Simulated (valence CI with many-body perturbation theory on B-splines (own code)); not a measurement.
**Valence orbitals of Ts LXIX**

Calculated by relativistic CI+MBPT: three valence electrons over a frozen Dirac-Fock core [Kr] 4d10, a basis of 7 s, 7 p, 7 d, 7 f, 4 g, 2 h functions for each j, with the one-electron correlation potential Σ1, the two-electron term Σ2, the three-electron term Σ3, Breit, model QED; selected CI, second order for the rest, scaled by the run's own slope (own B-spline code, finite nucleus).

The last digits are not significant, and no measured levels were compared; by estimate large intervals hold to a few tenths of a per cent, small ones and those within an open d or f shell to about a per cent. The list stops below the first excitations out of the core. Only levels of the ground parity were solved; by the run's estimate the other parity begins above the list, which can be wrong where configurations are misplaced. The start configuration was taken from a lighter ion of the sequence.

These are the spectroscopic orbitals of the CI (the correlating ones are not listed), shaped by the core and the other valence electrons. h is the expectation value of the core's Dirac-Fock operator, without the valence repulsion; Σ1 is computed up to l = 3 at one energy for each symmetry, that of its lowest orbital but kept below the first core excitation, so for empty shells it is not the orbital's own correlation shift; Breit and QED include the response of the core.

| Orbital | h (hartree) | Σ1 (cm⁻¹) | Breit (cm⁻¹) | QED (cm⁻¹) | ⟨r⟩ (bohr) |
| --- | --- | --- | --- | --- | --- |
| 5s1/2 | -151.54 | -24781 | 43186 | 27562 | 0.3578 |
| 6s1/2 | -97.372 | -8677 | 21045 | 13884 | 0.5578 |
| 7s1/2 | -67.95 | -4382 | 11945 | 8118 | 0.7987 |
| 5p1/2 | -147.06 | -25610 | 65199 | 7035 | 0.3568 |
| 6p1/2 | -94.975 | -9228 | 33149 | 3666 | 0.5583 |
| 7p1/2 | -66.517 | -4681 | 18501 | 2150 | 0.8029 |
| 5p3/2 | -129.29 | -15940 | 24757 | 7022 | 0.4089 |
| 6p3/2 | -85.663 | -6856 | 13321 | 3848 | 0.6208 |
| 7p3/2 | -61.003 | -3699 | 9581 | 2320 | 0.8770 |
| 5d3/2 | -122.58 | -18201 | 23124 | -676 | 0.4044 |
| 6d3/2 | -81.986 | -7795 | 12764 | -327 | 0.6218 |
| 7d3/2 | -58.775 | -4220 | 7754 | -184 | 0.8837 |
| 5d5/2 | -119.54 | -16525 | 15737 | 407 | 0.4160 |
| 6d5/2 | -80.336 | -7146 | 8595 | 264 | 0.6356 |
| 7d5/2 | -57.775 | -3877 | 5344 | 174 | 0.8997 |
| 4f5/2 | -183.84 | -34517 | 22145 | -3974 | 0.2075 |
| 5f5/2 | -112.05 | -18842 | 10271 | -1422 | 0.3985 |
| 4f7/2 | -181.63 | -32256 | 10242 | -2371 | 0.2116 |
| 5f7/2 | -111.09 | -17714 | 5047 | -777 | 0.4030 |
| 5g7/2 | -104.56 |  | 1172 | -682 | 0.3699 |
| 5g9/2 | -104.21 |  | -925 | -396 | 0.3722 |

Among the shells of the start configuration 4f3, Σ1 is largest in size for 4f5/2, where it is 0.086 % of h.

Lowest root of each symmetry, sizes in configuration state functions:

```tsv
J	Parity	Roots	Reference	Variational	Second order	Change by selected CI (cm⁻¹)	Change by second order (cm⁻¹)
1/2	odd	3	56	2781	2673	-5011	0
3/2	odd	7	97	5104	4706	-4607	0
5/2	odd	8	114	6442	5957	-5616	0
7/2	odd	8	116	6635	6128	-3710	0
9/2	odd	8	104	6131	993	-2950	0
11/2	odd	6	82	5031	763	-2459	0
13/2	odd	4	51	3836	1259	-3109	0
15/2	odd	3	27	2257	286	-3230	0
17/2	odd	1	8	1206	298	-3375	0
```

Run time: the run behind this needed 36 s of wall time on one thread of Intel Xeon at 2.3 GHz. The host was shared with other jobs, which can slow a run.
